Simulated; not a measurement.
Program: an electronic-structure code. Geometries: PBE0-D4/def2-TZVP. ΔE: electronic, gas phase. CCSD(T)/CBS is the MP2 limit (def2-TZVPP, def2-QZVPP) plus CCSD(T) − MP2 in def2-TZVPP, frozen cores. This one scheme is used for every species. Scalar relativity is left out up to krypton.

`[AlH2][SiH2][ZnH]` + `C#C` → `C#[C][ZnH]` + `[AlH2][SiH3]`  (formal exchange of groups at a Zn–Si bond)

```json
{"species": "`[AlH2][SiH2][ZnH]`", "CCSD(T)/CBS(def2) energy (Eh)": "-2312.44185"}
{"species": "`C#C`", "CCSD(T)/CBS(def2) energy (Eh)": "-77.22717"}
{"species": "`C#[C][ZnH]`", "CCSD(T)/CBS(def2) energy (Eh)": "-1855.61045"}
{"species": "`[AlH2][SiH3]`", "CCSD(T)/CBS(def2) energy (Eh)": "-534.06280"}
```

Task: Work out ΔE.

Result: ΔE = (-1855.61045) + (-534.06280) − (-2312.44185) − (-77.22717) = -0.00423 Eh = -2.7 kcal/mol.

Largest T1 diagnostic among the species: 0.016.

Leaving LDA and LC-ωPBE aside and taking each functional with its dispersion term where it has one, the values, not all of them listed here, spread over 4.2 kcal/mol, from B2PLYP to PBE-D4. At CCSD(T), def2-SVP lies −1.1 kcal/mol from the extrapolated value and def2-TZVPP −2.1 kcal/mol. In def2-TZVPP, CCSD(T) changes the Hartree–Fock value by +1.9 kcal/mol (the triples alone add +0.2 kcal/mol) and MP2 by +0.9 kcal/mol.

Wall times of runs on species here (4 to 8 atoms): CCSD(T)/def2-SVP single point (2 runs), 0.25 to 0.96 s each on 2 threads; PBE0-D4/def2-TZVP vibrational analysis (3 runs), 6 to 93 s each on 2 to 4 threads. The processor was virtual AMD Turin (where recorded). Some hosts were shared with other jobs. The program was a development build.
